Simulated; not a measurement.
Reactions of GaH4NSe (`[NH2][GaH][SeH]`).

Isolated molecules relaxed with PBE0-D4/def2-TZVP; ΔE leaves out vibrations. CCSD(T)/CBS adds triple-zeta CCSD(T) − MP2 to the extrapolated MP2 energy (def2 sets, frozen cores). Functionals use def2-TZVPP. B3LYP here is the variant with VWN-RPA as its local correlation; programs differ in this. For Ga, Ge, Se outer-core shells are correlated without core-valence functions, which leaves a few kJ/mol of doubt a bond. Scalar relativity is left out up to krypton. One conformer a species, not always the lowest.

```
                                                                                         reaction  HF/CBS(def2) (kJ/mol)  MP2/CBS(def2) (kJ/mol)  PBE-D4 (kJ/mol)  B3LYP-D4 (kJ/mol)  CCSD(T)/CBS(def2) (kJ/mol)
              `[NH2][GaH][SeH]` + `O[SiH2]O[SiH](F)F` → `[NH2][GaH][O][SiH2]O` + `F[SiH](F)[SeH]`                    127                     102               91                103                         103
                                 `[NH2][GaH][SeH]` + `OCO[SiH3]` → `[GaH2][SeH]` + `NC(O)O[SiH3]`                     61                      73               55                 60                          67
                                       `[NH2][GaH][SeH]` + silanol → `[NH2][GaH][O][SiH3]` + H₂Se                     18                      31               34                 25                          28
      `[NH2][GaH][SeH]` + `[SiH3]O[Si](Cl)(Cl)Cl` → `Cl[Si](Cl)(Cl)[SeH]` + `[NH2][GaH][O][SiH3]`                    116                      91               86                 98                          96
                                       `[NH2][GaH][SeH]` + `CC(O)F` → `CC(F)[O][GaH][NH2]` + H₂Se                     43                      46               47                 40                          43
      `[NH2][GaH][SeH]` + `[CH3][GeH]([CH3])[Cl]` → `[CH3][Ge]([CH3])([Cl])[SeH]` + `[NH2][GaH2]`                     49                      37               33                 34                          39
`[NH2][GaH][SeH]` + `[CH3][Ga]([CH3])[O][SiH3]` → `[CH3][Ga]([CH3])[SeH]` + `[NH2][GaH][O][SiH3]`                     -2                       0                2                  2                           1
                                          `[NH2][GaH][SeH]` + H₂Se → `[SeH][SeH]` + `[NH2][GaH2]`                    108                     114               96                 99                         111
```

Largest T1 diagnostic: 0.014, for `[NH2][GaH2]`.

Wall-clock times of runs on species here (3 to 14 atoms): PBE-D4/def2-TZVPP single point (20 runs), 0.4 to 14 s each on 2 to 4 threads, plus one NVIDIA H100 GPU for 3 of the runs; B3LYP-D4/def2-TZVPP single point (20 runs), 0.6 to 32 s each on 2 to 4 threads, plus one NVIDIA H100 GPU for 3 of the runs; PBE0-D4/def2-TZVP relaxation (20 runs), 2.3 s to 2 min each on 2 to 4 threads, plus one NVIDIA H100 GPU for 4 of the runs; PBE0-D4/def2-TZVP vibrational analysis (15 runs), 4.5 s to 3.9 min each on 2 to 4 threads, plus one NVIDIA H100 GPU for 2 of the runs. They ran on various AMD EPYC, Arm Neoverse and Intel Xeon processors (where recorded). Some hosts and some GPUs were shared with other jobs. The program was a development build.
